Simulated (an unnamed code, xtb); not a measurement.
PBE against B3LYP (VWN5) for Cl2H2O2Si2, multiplicity 1. Each level is taken at its own relaxed geometries (xtb for GFN2-xTB; the unnamed code for the rest; where no basis is named, def2-TZVP; DFT functionals carry a dispersion term only where D3 is named).

The structure compared is the lowest at B3LYP (VWN5) among those that both levels reach and that pass the checks made (modes over 15 cm⁻¹, clear bonding, no singlet with degenerate open orbitals and, where defined, T1 under 0.022 for singlets or 0.03 for open shells and <S²> within 0.1 of the pure value). Its geometry at B3LYP (VWN5):

```xyz
8

Cl     2.3684    -1.6321    -0.1918
Cl    -2.3684     1.6321     0.1918
Si     1.1829     0.0213    -0.0895
Si    -1.1829    -0.0213     0.0895
O      0.0891    -0.0088     1.1759
O     -0.0891     0.0088    -1.1759
H      2.0422     1.2052    -0.1457
H     -2.0422    -1.2052     0.1457
```
Charge 0, spin multiplicity 1.

```tsv
quantity	GFN2-xTB	PBE	B3LYP (VWN5)	PBE − B3LYP (VWN5)
O=[Si](O)[SiH](Cl)Cl (C1) above Cl[Si@H]1O[Si@H](Cl)O1 (C2h) (kcal/mol)	39.1	60.1	65.8	-5.7
Cl[Si]1(Cl)O[SiH2]O1 (C2v) above Cl[Si@H]1O[Si@H](Cl)O1 (C2h) (kcal/mol)	-	3.6	3.7	-0.1
O[Si@]1(Cl)O[Si@@H]1Cl (C1) above Cl[Si@H]1O[Si@H](Cl)O1 (C2h) (kcal/mol)	-	42.9	48.4	-5.5
mean Cl–Si bond (Å)	1.960	2.041	2.037	+0.004
mean O–Si bond (Å)	1.667	1.687	1.673	+0.014
mean Si–H bond (Å)	1.437	1.479	1.464	+0.015
highest mode (cm⁻¹)	2484	2246	2320	-74
harmonic zero-point energy (kcal/mol)	18.72	19.16	19.90	-0.73
```

A dash: that level gave no like point that passes the checks.

Energy differences are electronic, without zero-point terms. The ab initio and DFT runs are restricted. Only some starts were tried; other isomers or loose complexes may lie lower. Modes are matched by rank, not by symmetry. 

B3LYP (VWN5) is itself an approximate functional, so these are differences between two approximations. Differences are taken before rounding.
Bonds are judged by distance (1.2 times the sum of covalent radii, 1.32 for bridging hydrogen, 1.5 where pieces are held stiffly; atoms across a flat four-ring of two O, N, S or halogen bridges, and doubly bridged s-block atoms, are not joined).
